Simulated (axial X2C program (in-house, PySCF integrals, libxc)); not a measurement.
## Working with the constants of DbS

A bond curve at the PBE0 level, two-component, was computed with an in-house all-electron X2C program for linear molecules (integrals from PySCF) (basis Db dyall-cv3z [15s16p12d9f4g], S dyall-av3z [9s8p3d2f] (cores contracted in-house)) for the state Ω = 3/2 (⟨Sz⟩ = -0.46, ⟨Lz⟩ = 1.96 at PBE0). Its fit gives Re = 2.1718 Å, ωe = 536.6 cm⁻¹, ωexe = 1.14 cm⁻¹ and αe = 3.613e-04 cm⁻¹; the masses are 268.0000 and 31.9721 u. Two-component means X2C with spin–orbit coupling and atomic mean-field Coulomb and Gaunt terms.

Task: Find the reduced mass, Be and the force constant.

Result: From the PBE0 values: μ = 28.5644 u. Be = 16.8576/(μ Re²) = 0.1251 cm⁻¹. k = 5.8918×10⁻⁷ μ ωe² = 4.85 mdyn/Å.

Task: Where do the fundamental and the first overtone lie?

Result: ν(1←0) = ωe − 2ωexe = 534.3 cm⁻¹; ν(2←0) = 2ωe − 6ωexe = 1066.4 cm⁻¹.

Task: A Morse curve ties αe to the other constants (Pekeris). How well does that hold?

Result: αe(Morse) = 6Be²/ωe × (√(ωexe/Be) − 1) = 3.533e-04 cm⁻¹; the PBE0 curve gives 3.613e-04 cm⁻¹, a ratio of 0.98.

Task: The dipole moment p changes by 4.37 D/Å at Re. What harmonic infrared intensity follows?

Result: I = 42.256 × (dp/dR)²/μ = 28 km/mol.

Task: Estimate De from a Morse curve and compare with the computed well depth of 5.685 eV to Db + S.

Result: De(Morse) = ωe²/(4ωexe) = 7.829 eV against 5.685 eV computed, a ratio of 1.38. The extrapolation overshoots: the well softens faster than a Morse curve, or the lowest atomic limit lies below the one to which the curve heads.

The state is a single determinant with fixed occupations, the lowest that a limited PBE0 search found. De is counted from the lowest determinant-based energies of the atoms at the same level, without counterpoise correction. Density functionals use the spin component along the axis (collinear). In 2c an atomic determinant is not the ground J level, so De misses part of the atomic spin–orbit lowering. This holds for PBE0. The functionals have no current-density term, which raises determinants with orbital currents, atoms included. The stretched end of a curve changes character and is left out.

Cost: the calculation behind this (2 atoms in its input) took 25 s of wall time on 2 threads of Arm Neoverse V1. The host was shared with other jobs.
